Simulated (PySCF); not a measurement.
Species: `N#C[C@@H]1CO[SiH2]C(=O)C1`. The columns A, B, C and D hold Mulliken, IAO, Hirshfeld and ESP-fitted charges (e) of one PBE0/pcSseg-1 density (PySCF), in a shuffled order. Coordinates in Å (GFN2-xTB); the density's dipole moment is (-1.97, -1.62, -0.69) D.

```tsv
atom	x	y	z	A	B	C	D
N1	3.540	0.258	0.053	-0.229	-0.421	-0.217	-0.234
C2	2.420	0.122	0.232	+0.147	+0.242	+0.090	+0.135
C3	0.997	-0.036	0.431	-0.409	+0.076	-0.006	-0.164
C4	0.522	-1.314	-0.278	+0.211	-0.144	+0.019	-0.039
O5	-0.823	-1.583	-0.018	-0.632	-0.368	-0.225	-0.646
Si6	-2.049	-0.511	-0.036	+0.828	+0.488	+0.407	+0.948
C7	-1.212	1.197	0.267	-0.003	+0.340	+0.079	+0.119
O8	-1.765	2.189	0.676	-0.326	-0.432	-0.216	-0.368
C9	0.271	1.218	-0.082	-0.168	-0.173	-0.075	-0.312
H10	0.809	-0.150	1.507	+0.178	+0.099	+0.064	+0.177
H11	0.682	-1.218	-1.360	+0.120	+0.127	+0.045	+0.135
H12	1.097	-2.175	0.082	+0.143	+0.139	+0.055	+0.164
H13	-2.687	-0.446	-1.351	-0.095	-0.087	-0.070	-0.135
H14	-2.887	-0.927	1.072	-0.085	-0.080	-0.062	-0.113
H15	0.732	2.123	0.326	+0.161	+0.100	+0.055	+0.171
H16	0.346	1.260	-1.173	+0.159	+0.093	+0.057	+0.163
```

Problem. Which column most likely holds the ESP-fitted charges?

Solution. B. Σ q r misses the density's dipole by 0.02 D (B), 0.36 D (C), 0.47 D (D), 1.49 D (A). Charges fitted to the outside potential are the only set here that is tied to the molecule's multipoles.

Problem. And the Hirshfeld charges?

Solution. C. The mean sizes are 0.109 e (C), 0.213 e (B), 0.243 e (A), 0.251 e (D), and Hirshfeld charges are commonly the smallest of these schemes.

As computed, A = Mulliken, B = ESP-fitted, C = Hirshfeld, D = IAO. Hydrogens on carbon: Mulliken +0.12 to +0.18, ESP-fitted +0.09 to +0.14, Hirshfeld +0.04 to +0.06, IAO +0.14 to +0.18 e.

The IAO scheme counts the electrons in orthogonalised intrinsic atomic orbitals, a minimal basis polarised so that it spans the occupied orbitals exactly. The ESP scheme is a least-squares fit of atom-centred charges to the potential on four shells outside the van der Waals surface, with the total charge fixed.

Isolated species at its GFN2-xTB geometry (one conformer only).

The PBE0/pcSseg-1 NMR shielding run behind this (16 atoms in its input) took 38 s of wall time on one thread of Arm Neoverse V1, with a peak memory of 0.85 GiB. The host was shared, so the time is rough.
